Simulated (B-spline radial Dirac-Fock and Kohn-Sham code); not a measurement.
Core and valence levels of Ra⁵³⁺

System: radium as Ra⁵³⁺, configuration [Ar] 3d10 4s2 4p5; nuclear rms radius 5.7211 fm (A = 226).

These are calculated numbers from an atomic code on a B-spline grid; the model is Dirac-Fock ΔSCF + Breit + QED. No correlation. Energies are counted from the vacuum level. Subshells whose hole state is unreliable or did not converge are left out.

All terms are in eV, carry their sign (relaxation lowers the binding energy) and add up to the binding energy; ⟨r⟩ is the mean radius of the orbital in the initial state.

```
subshell  −ε (Koopmans)  relaxation    Gaunt  retardation  self-energy  vacuum polarisation  binding energy  ⟨r⟩ (bohr)
       K       107553.4      -62.32  -458.11        44.25      -285.74                66.97        106858.4       0.015
      L1        22276.0      -24.15   -55.72         4.37       -45.45                10.18         22165.2       0.060
      L2        21532.5      -29.12   -92.34         9.00        -3.04                 0.99         21417.9       0.049
      M1         7647.2       -5.28   -12.18         1.05       -11.01                 2.43          7622.2       0.155
      M2         7319.0       -6.14   -19.70         1.73        -1.02                 0.26          7294.1       0.146
      M4         6071.5       -6.76    -9.24         0.93         0.71                -0.11          6057.0       0.140
      M5         5918.7       -6.23    -6.70         1.01         0.32                -0.11          5907.0       0.145
      N1         3625.1       -0.65    -4.11         0.44        -3.61                 0.80          3617.9       0.311
    N2,3         3311.5       -0.66    -4.95         0.96        -0.36                 0.01          3306.5       0.329
```

For the deepest level, K (1s), the Breit terms make up -0.387 % of the binding energy, QED -0.205 % and orbital relaxation -0.058 %.

Spin-orbit splittings: 3d 150.0 eV.

Going to the tabulated ground configuration of the next ion removes an electron from N2,3 (4p), computed at 3306.5 eV. NIST lists 3224 ± 5 eV as the ionisation energy of this species (theoretical), -82.46 eV from the computed value. Where a p, d or f shell is open in either ion the computed value averages over both j values and all terms, while the table refers to the lowest levels; that difference holds spin-orbit splitting (largest in heavy or highly charged ions), term energies where several electrons share open shells, and correlation, and it can reach 10 % or more.
